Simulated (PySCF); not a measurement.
**A survey of 15N NMR shifts**

- GFN2-xTB structure
- GIAO PBE0/pcSseg-1 shieldings
- code: PySCF
- gas phase, one computed conformer, equivalent nuclei averaged, relativity neglected

Shieldings were converted by a linear fit to measured shifts: 15N: δ = -148.07 − 0.921σ (rms 6.3 ppm, 71 shifts vs CH3NO2, solution or neat liquid). A few per cent of atoms miss by over 2 rms, more outside the fitted compound classes.

Give the 15N shifts of `C=NC[SiH2]n1cccc1`, `N#CC[Si@H]1CC=NCC1`, `CCc1ccc([SiH3])nn1`, `C[Si@@H](C#N)N[C@@H]1[C@@H]2C[C@@H]21`, `CN(C)[C@@H]1C=C[Si@H]1C#N`, `FC(F)(F)c1nnsc1C1CC1`, `CC#CCNC[SiH2]C#N`, `[SiH3]N([SiH3])[SiH2]S`, `FC(F)(F)/C=P\N([SiH3])[SiH3]`.

Answers


```
                                                                    compound                             environment  δ (ppm)
                 [CH2:1]=[N:2][CH2:3][SiH2:4][n:5]1[cH:6][cH:7][cH:8][cH:9]1                      N2: imine nitrogen    -19.6
                 [CH2:1]=[N:2][CH2:3][SiH2:4][n:5]1[cH:6][cH:7][cH:8][cH:9]1          N5: pyrrole-type ring nitrogen   -238.0
               [N:1]#[C:2][CH2:3][Si@H:4]1[CH2:5][CH:6]=[N:7][CH2:8][CH2:9]1                      N7: imine nitrogen    -26.4
               [N:1]#[C:2][CH2:3][Si@H:4]1[CH2:5][CH:6]=[N:7][CH2:8][CH2:9]1                    N1: nitrile nitrogen   -122.4
                  [CH3:1][CH2:2][c:3]1[cH:4][cH:5][c:6]([SiH3:7])[n:8][n:9]1         N8: pyridine-type ring nitrogen     61.5
                  [CH3:1][CH2:2][c:3]1[cH:4][cH:5][c:6]([SiH3:7])[n:8][n:9]1         N9: pyridine-type ring nitrogen     29.0
       [CH3:1][Si@@H:2]([C:3]#[N:4])[NH:5][C@@H:6]1[C@@H:7]2[CH2:8][C@H:9]12                    N4: nitrile nitrogen    -69.7
       [CH3:1][Si@@H:2]([C:3]#[N:4])[NH:5][C@@H:6]1[C@@H:7]2[CH2:8][C@H:9]12         N5: nitrogen bonded to C, Si, H   -362.4
             [CH3:1][N:2]([CH3:3])[C@@H:4]1[CH:5]=[CH:6][Si@H:7]1[C:8]#[N:9]                    N9: nitrile nitrogen    -56.9
             [CH3:1][N:2]([CH3:3])[C@@H:4]1[CH:5]=[CH:6][Si@H:7]1[C:8]#[N:9]                      N2: amine nitrogen   -345.2
[F:1][C:2]([F:3])([F:4])[c:5]1[n:6][n:7][s:8][c:9]1[CH:10]1[CH2:11][CH2:12]1  N6: pyridine-type nitrogen of an azole     40.1
[F:1][C:2]([F:3])([F:4])[c:5]1[n:6][n:7][s:8][c:9]1[CH:10]1[CH2:11][CH2:12]1  N7: pyridine-type nitrogen of an azole      6.0
                   [CH3:1][C:2]#[C:3][CH2:4][NH:5][CH2:6][SiH2:7][C:8]#[N:9]                    N9: nitrile nitrogen    -57.2
                   [CH3:1][C:2]#[C:3][CH2:4][NH:5][CH2:6][SiH2:7][C:8]#[N:9]                      N5: amine nitrogen   -348.3
                                                      [SiH3]N([SiH3])[SiH2]S                 nitrogen bonded to 3 Si   -384.6
                                                FC(F)(F)/C=P\N([SiH3])[SiH3]              nitrogen bonded to P, 2 Si   -329.3
```

Run times: 9 timed runs behind this (PBE0/pcSseg-1 NMR shielding; inputs of 14 to 19 atoms) took 22 to 85 s of wall time each (median 69 s), on one thread of various Arm Neoverse and Intel Xeon processors. The hosts were shared, so the times are rough.
